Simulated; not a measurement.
Reactions of C₂H₆AlFO (`C[CH2][Al]([OH])[F]`).

Gas-phase electronic energies from the program, PBE0-D4/def2-TZVP geometries. CCSD(T)/CBS adds triple-zeta CCSD(T) − MP2 to the extrapolated MP2 energy (def2 sets, frozen cores). This one scheme is used for every species. DFT in def2-TZVPP. Triplets are unrestricted, without spin–orbit coupling. For Br, Se outer-core shells are correlated without core-valence functions, which leaves a few kJ/mol of doubt a bond. Scalar relativity is left out up to krypton. Each species was taken in one conformer, which may not be the lowest. Close contacts that the SMILES don't draw, and that count in the energies: Se···Al 2.74 Å in `[OH][Al]([F])[CH2][SeH]`.

| reaction | CCSD(T)/CBS(def2) (kJ/mol) |
| --- | --- |
| `C[CH2][Al]([OH])[F]` + HBr → `C[CH2][Al]([F])[Br]` + H₂O | -29 |
| `C[CH2][Al]([OH])[F]` → `[CH2]` (triplet) + `[CH3][Al]([OH])[F]` | ? |
| `C[CH2][Al]([OH])[F]` + CH₄ → `C[CH2][Al]([CH3])[OH]` + H–F | 198 |
| `C[CH2][Al]([OH])[F]` + H₂O → `C[CH2][Al]([OH])[OH]` + H–F | 54 |
| `C[CH2][Al]([OH])[F]` + NH₃ → `C[CH2][Al]([NH2])[F]` + H₂O | 45 |
| `C[CH2][Al]([OH])[F]` + `N[Si](O)(F)Cl` → `CN[Si](O)(F)Cl` + `[CH3][Al]([OH])[F]` | 22 |
| `C[CH2][Al]([OH])[F]` + CH₄ → `C[CH2][Al]([CH3])[F]` + H₂O | ? |
| `C[CH2][Al]([OH])[F]` + H₂S → `C[CH2][Al]([OH])[SH]` + H–F | 73 |
| `C[CH2][Al]([OH])[F]` + `CCF` → `[OH][Al]([F])[CH2]CF` + ethane | ? |
| `C[CH2][Al]([OH])[F]` + H₂Se → `[OH][Al]([F])[CH2][SeH]` + CH₄ | -24 |

Task: Fill in the missing values. (Best estimate.)

Result: The calculation gave: `C[CH2][Al]([OH])[F]` → `[CH2]` (triplet) + `[CH3][Al]([OH])[F]`: +417.1 kJ/mol; `C[CH2][Al]([OH])[F]` + CH₄ → `C[CH2][Al]([CH3])[F]` + H₂O: +144.6 kJ/mol; `C[CH2][Al]([OH])[F]` + `CCF` → `[OH][Al]([F])[CH2]CF` + ethane: -7.5 kJ/mol.

Largest T1 diagnostic: 0.012, for `[OH][Al]([F])[CH2]CF`.

Wall times of runs on species here (2 to 14 atoms): PBE0-D4/def2-TZVPP single point (22 runs), 0.15 to 3.9 s each on 2 to 4 threads, plus one NVIDIA H100 GPU for one of the runs; PBE0-D4/def2-TZVP vibrational analysis (21 runs), 0.8 s to 6.2 min each on 2 to 4 threads, plus one NVIDIA H100 GPU for one of the runs. They ran on various AMD EPYC and Arm Neoverse processors (where recorded). Some hosts and some GPUs were shared, and the program was a development build.
